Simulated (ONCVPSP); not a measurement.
# Logarithmic derivatives: Mg, ONCV

```
Element                 : magnesium
Generator               : ONCVPSP 4.0.1
Type                    : optimised norm-conserving Vanderbilt (ONCV)
Functional              : PBE
Relativity              : scalar-relativistic
Frozen core             : [Ne]
Valence charge          : 2
Reference configuration : 3s2
Partial waves           : 3s: rc 2.40 bohr, ncon 4, nbas 7, qcut 2.4 1/bohr, local; p scattering state at 0.05 Ha: rc 2.70 bohr, ncon 4, nbas 7, qcut 2.4 1/bohr, 2 projectors, debl 1.9 Ha; d scattering state at 0.16 Ha: rc 2.40 bohr, ncon 4, nbas 9, qcut 3.5 1/bohr, 2 projectors, debl 2.2 Ha
Local potential         : the s channel
Core correction         : none
```

The phase is arctan(r·R′/R) of the radial function R(r), unwrapped; energies in Ha, scanned from -2 to 5 Ha. A pole is an energy at which the radial function vanishes at the test radius. The pseudo phase is shifted by a multiple of π to meet the all-electron one at the reference energy, and phase errors are pseudo minus all-electron; the curves can meet again beyond the range given. Levels narrower than the energy grid can be missing from the lists of poles. n/a: not evaluated, since a narrow level or a reset projector energy made the automatic matching unsafe.

```json
{"channel": "s", "radius (bohr)": "2.44", "reference energy (Ha)": "-0.17", "poles, all-electron": "0.95", "poles, pseudo": "0.83, 3.40", "unbroken range about the reference energy with phases within 0.05 rad": "below 1.0", "phase error 1 Ha above the reference energy (rad)": "-0.033"}
{"channel": "p", "radius (bohr)": "2.75", "reference energy (Ha)": "0.05", "poles, all-electron": "0.92, 3.99", "poles, pseudo": "0.91, 3.83", "unbroken range about the reference energy with phases within 0.05 rad": "n/a", "phase error 1 Ha above the reference energy (rad)": "n/a"}
{"channel": "d", "radius (bohr)": "2.44", "reference energy (Ha)": "0.16", "poles, all-electron": "1.54, 4.81", "poles, pseudo": "1.54, 4.95", "unbroken range about the reference energy with phases within 0.05 rad": "the whole range", "phase error 1 Ha above the reference energy (rad)": "-0.000"}
```

Phases in the s channel:

```
E (Ha)  all-electron  pseudo
 -1.98         1.274   1.268
 -1.80         1.249   1.244
 -1.62         1.218   1.213
 -1.44         1.179   1.173
 -1.26         1.127   1.119
 -1.08         1.052   1.044
 -0.90         0.939   0.930
 -0.72         0.753   0.742
 -0.54         0.418   0.408
 -0.36        -0.132  -0.136
 -0.18        -0.694  -0.694
  0.00        -1.044  -1.046
  0.18        -1.241  -1.248
  0.36        -1.362  -1.373
  0.54        -1.445  -1.462
  0.72        -1.506  -1.533
  0.90        -1.557  -1.596
  1.08        -1.601  -1.661
  1.26        -1.644  -1.742
  1.44        -1.688  -1.863
  1.62        -1.738  -2.112
  1.80        -1.801  -2.843
  1.98        -1.887  -3.910
  2.16        -2.024  -4.301
  2.34        -2.277  -4.456
  2.52        -2.806  -4.539
  2.70        -3.570  -4.593
  2.88        -4.047  -4.632
  3.06        -4.273  -4.663
  3.24        -4.395  -4.691
  3.42        -4.471  -4.715
  3.60        -4.523  -4.739
  3.78        -4.562  -4.764
  3.96        -4.592  -4.790
  4.14        -4.616  -4.820
  4.32        -4.637  -4.858
  4.50        -4.655  -4.909
  4.68        -4.671  -4.984
  4.86        -4.685  -5.116
```

The ONCVPSP run behind this took 2.5 s (wall time) on one thread (processor not recorded).
